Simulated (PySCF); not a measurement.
Ligand exchange on a metal centre used in film growth or etching (W Cl-NH2). Isolated molecules, 0 K electronic values unless said otherwise. One relaxed conformer stands for each flexible species; it need not be the lowest.

The charge on the central atom (Mulliken) from two functionals at the same geometries (r2SCAN-D4/def2-SVP), both in PySCF: PBE-D3(BJ)/def2-TZVP and B3LYP-D3(BJ)/def2-TZVP. B3LYP has the VWN-RPA correlation part, as in Gaussian. 

| species | PBE-D3(BJ)/def2-TZVP (e) |
|---|---|
| 0 of 6 Cl replaced by NH2 ([W(Cl)6]) | 0.88 |
| 2 of 6 Cl replaced by NH2 ([W(Cl)4(NH2)2]) | 1.01 |
| 3 of 6 Cl replaced by NH2 ([W(Cl)3(NH2)3]) | 1.03 |
| 4 of 6 Cl replaced by NH2 ([W(Cl)2(NH2)4]) | 0.98 |

Problem. What does B3LYP-D3(BJ)/def2-TZVP give for each?

Solution. 
- 0 of 6 Cl replaced by NH2 ([W(Cl)6]): 1.09
- 2 of 6 Cl replaced by NH2 ([W(Cl)4(NH2)2]): 1.24
- 3 of 6 Cl replaced by NH2 ([W(Cl)3(NH2)3]): 1.27
- 4 of 6 Cl replaced by NH2 ([W(Cl)2(NH2)4]): 1.24
Over these rows, drawn at random from the members with no instability flagged (it was tested for open shells, ions and some series alone), PBE minus B3LYP-D3(BJ): mean -0.23 e, from -0.26 e to -0.21 e.
